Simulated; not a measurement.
Program: an electronic-structure code. Geometries: PBE0-D4/def2-TZVP. ΔE: electronic, gas phase. CCSD(T)/CBS is the MP2 limit (def2-TZVPP, def2-QZVPP) plus CCSD(T) − MP2 in def2-TZVPP, frozen cores. Functionals use def2-TZVPP. HSE06 is defined as in plane-wave codes. One conformer a species, not always the lowest.

Consider the cleavage of the Si–Si bond: `N[Si](N)([SiH3])Cl` + `C=CNC` → `C=CN(C)[SiH3]` + `N[SiH](N)Cl`.

Is it downhill or uphill in electronic energy at CCSD(T)/CBS, and by how much? (Estimate.)

The program gave: Downhill: ΔE = -62.6 kJ/mol.

What do these levels give: PBE-D4, PBE0-D4, r2SCAN0-D4, ωB97M-V, r2SCAN, r2SCANh, HSE06, BHLYP, MP2/def2-SVP, HF/def2-TZVPP, CCSD/def2-TZVPP, CCSD/CBS(def2)? (Best estimate.)

The program gave: PBE-D4 -37.1, PBE0-D4 -44.7, r2SCAN0-D4 -55.9, ωB97M-V -62.9, r2SCAN -51.7, r2SCANh -53.3, HSE06 -43.9, BHLYP -63.7, MP2/def2-SVP -67.5, HF/def2-TZVPP -70.3, CCSD/def2-TZVPP -64.8, CCSD/CBS(def2) -63.7 kJ/mol.

Largest T1 diagnostic among the species: 0.012.

Leaving LDA and LC-ωPBE aside and taking each functional with its dispersion term where it has one, the values, not all of them listed here, spread over 25.9 kJ/mol, from BHLYP-D4 to PBE-D4. LDA lies −10.3 kJ/mol from PBE without D4. From BLYP to BHLYP (50 % exact exchange), in def2-TZVPP and without D4, ΔE moves by −16.8 kJ/mol.

Wall-clock times of runs on species here (9 to 14 atoms): PBE-D4/def2-TZVPP single point (4 runs), 2.8 to 3.6 s each; PBE0-D4/def2-TZVP vibrational analysis (4 runs), 2.2 to 3.8 min each. They ran on 2 to 4 threads of Arm Neoverse V1 or Intel Xeon Platinum 8259CL (where recorded). Some hosts were shared with other jobs. The program was a development build.
